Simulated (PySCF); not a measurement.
# Telling isomers of C$_{10}$H$_{9}$F apart by NMR

Level of theory: GIAO PBE0/pcSseg-1 shieldings, coordinates at the PBE0-D3(BJ)/def2-SVP level, spin–spin couplings from B3LYP/pcJ-1 (spin–dipole term left out of most H,H and C,H couplings), in PySCF 2.14.0 with density-fitted response routines (in vacuum, fast rotation and ring inversion assumed for equivalent nuclei, one conformer, relativity neglected).

Scale: ¹H (σref 31.27) and ¹³C (σref 184.41) against TMS (reference shieldings calculated alike). Multiplet labels drop J under 1 Hz and among equivalent protons, and merge close values. Unscaled 3J(H,H) run several per cent high. One-bond C–F couplings are unscaled and too large by tens of Hz. Shifts are as computed. Against solution values, carbons near 30 ppm lie about +2 ppm off and those near 130 ppm about +5 ppm (rms about the fit 1.9 ppm; single classes can miss by 10 ppm). Of 1328 compounds with measured shifts, 309 miss one by over three times the rms of a fit or turn the order of signals round; such compounds aren't used in these exercises. Signals without a measured value on file couldn't be tested in this way; 1H shifts scatter by 0.2 ppm about their fit, and single ones miss by 0.5 ppm.

(1) Tabulate the signals of `FC1=Cc2ccccc2CC1`, `FCC1=CCc2ccccc21` and their relative energies.

(2) What is the quickest way to tell FC1=Cc2ccccc2CC1 from FCC1=CCc2ccccc21?

Answers

(1) 
```json
{"SMILES": "FC1=Cc2ccccc2CC1", "carbon types": "3×C 5×CH 2×CH2", "δC": "172.6, 138.5, 136.0, 132.6, 132.3, 131.5, 131.1, 111.3, 31.5, 27.9", "δH": "7.28 (m, 1H), 7.18 (m, 1H), 7.16 (m, 1H), 7.03 (m, 1H), 6.15 (dt, 1H), 2.80 (m, 2H), 2.40 (m, 2H)", "E rel. (kcal/mol)": "0.0"}
{"SMILES": "FCC1=CCc2ccccc21", "carbon types": "3×C 5×CH 2×CH2", "δC": "150.2, 149.4, 146.2, 134.8, 131.8, 130.5, 129.4, 122.7, 82.3, 40.5", "δH": "7.58 (m, 1H), 7.41 (m, 1H), 7.36 (m, 1H), 7.24 (m, 1H), 6.75 (quint of d, 1H), 5.59 (ddt, 2H), 3.45 (m, 2H)", "E rel. (kcal/mol)": "6.1"}
```

Energies are electronic energies at PBE0/pcSseg-1 on these geometries, without zero-point or thermal terms, each for the one conformer computed, which needn't be the lowest.

(2) Both give the same number of carbon signals, with the same numbers of each carbon type, so the positions decide. The first has a fully substituted alkene carbon (C) at 172.6 ppm, the second an allylic sp3 CH2 bonded to F at 82.3 ppm. Their most deshielded carbons lie at 172.6 and 150.2 ppm.

Wall-clock times with 20 atoms in the input: PBE0/pcSseg-1 NMR shielding (2 runs), 27 to 62 s each; B3LYP/pcJ-1 indirect spin-spin coupling (2 runs), 80 s to 3.4 min each. They ran on 1 to 2 threads of Arm Neoverse V2 or Intel Xeon Platinum 8488C. The times give a sense of scale, and aren't a controlled comparison. The hosts were shared with other jobs.
